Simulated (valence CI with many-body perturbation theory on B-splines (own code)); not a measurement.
## Db41+: calculated level list

Level of theory: relativistic CI+MBPT: four valence electrons over a frozen Dirac-Fock core [Kr] 4d10 4f14, a basis of 11 s, 11 p, 10 d, 8 f, 5 g, 2 h functions for each j, with the one-electron correlation potential Σ1, the two-electron term Σ2, the three-electron term Σ3, Breit, model QED; selected CI, second order for the rest, scaled by the run's own slope (own B-spline code, finite nucleus).

The last digits are not significant, and no measured levels were compared; by estimate large intervals hold to a few tenths of a per cent, small ones and those within an open d or f shell to about a per cent. The list stops below the first excitations out of the core. The start configuration was taken from a lighter ion of the sequence.

Levels 1 to 5 of 5, with energies above the lowest level, (5s^2 5p1/2^2) J=0. "Leading %" is the weight of the configuration and term that name the level; weights of strongly mixed levels are sums over their largest components and can fall short. In the jj column 3d3/2^4 stands for four electrons in 3d with j = 3/2.

```json
{"No.": "1", "Configuration": "5s²5p²", "Term": "³P", "J": "0", "E (cm⁻¹)": "0", "Leading %": "68", "Second component": "32 % 5s²5p² ¹S", "Leading jj": "5s^2 5p1/2^2 (100 %)", "g": ""}
{"No.": "2", "Configuration": "5s²5p²", "Term": "³P", "J": "1", "E (cm⁻¹)": "1369700", "Leading %": "100", "Second component": "", "Leading jj": "5s^2 5p1/2 5p3/2 (100 %)", "g": "1.497"}
{"No.": "3", "Configuration": "5s²5p²", "Term": "¹D", "J": "2", "E (cm⁻¹)": "1395700", "Leading %": "65", "Second component": "34 % 5s²5p² ³P", "Leading jj": "5s^2 5p1/2 5p3/2 (100 %)", "g": "1.169"}
{"No.": "4", "Configuration": "5s5p³", "Term": "³P°", "J": "2", "E (cm⁻¹)": "2141100", "Leading %": "48", "Second component": "26 % 5s5p³ ⁵S°", "Leading jj": "5s 5p1/2^2 5p3/2 (98 %)", "g": "1.524"}
{"No.": "5", "Configuration": "5s5p³", "Term": "³D°", "J": "1", "E (cm⁻¹)": "2227900", "Leading %": "31", "Second component": "29 % 5s5p³ ¹P°", "Leading jj": "5s 5p1/2^2 5p3/2 (97 %)", "g": "1.121"}
```

The ionisation energy to 5s²5p ²P°1/2 of the next ion comes out as 1735.2 eV. All 5 levels together are meant to be complete up to 2484200 cm⁻¹.

The calculation behind this needed 1.7 min of wall time on one thread of Arm Neoverse V2. The host was shared, so the time is rough.
